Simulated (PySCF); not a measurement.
C2H5O, doublet, at a GFN2-xTB geometry.

PySCF was given this input:
```python
from pyscf import gto, scf, dft

mol = gto.Mole()
mol.atom = '''
    C     1.193090   -0.369288   -0.015504
    C    -0.009327    0.480457   -0.155508
    O    -1.205830   -0.086200    0.224876
    H    -1.930074    0.518022    0.038963
    H    -0.038985    1.281061   -0.877839
    H     2.076997    0.248793    0.134788
    H     1.065347   -1.035117    0.834592
    H     1.370775   -0.990167   -0.903437
'''
mol.basis = '6-31g'
mol.charge = 0
mol.spin = 1
mol.verbose = 4
mol.build()

mf = dft.UKS(mol)
mf.xc = 'r2scan'
mf.kernel()
```

Task: Estimate the dipole moment that R2SCAN/6-31G (PySCF) returns for this input.

Result: 1.65 D

Task: Estimate the nuclear repulsion energy that R2SCAN/6-31G returns for this input.

Result: 74.9131 Eh

Task: Give the total energy at the level R2SCAN/6-31G.

Result: -154.237826 Ha

Task: Estimate the <S^2> that R2SCAN/6-31G returns for this input.

Result: 0.755

Task: What HOMO energy does R2SCAN/6-31G give?

Result: -3.32 eV

These values belong to the state on which the SCF converged, which isn't shown to be the lowest.
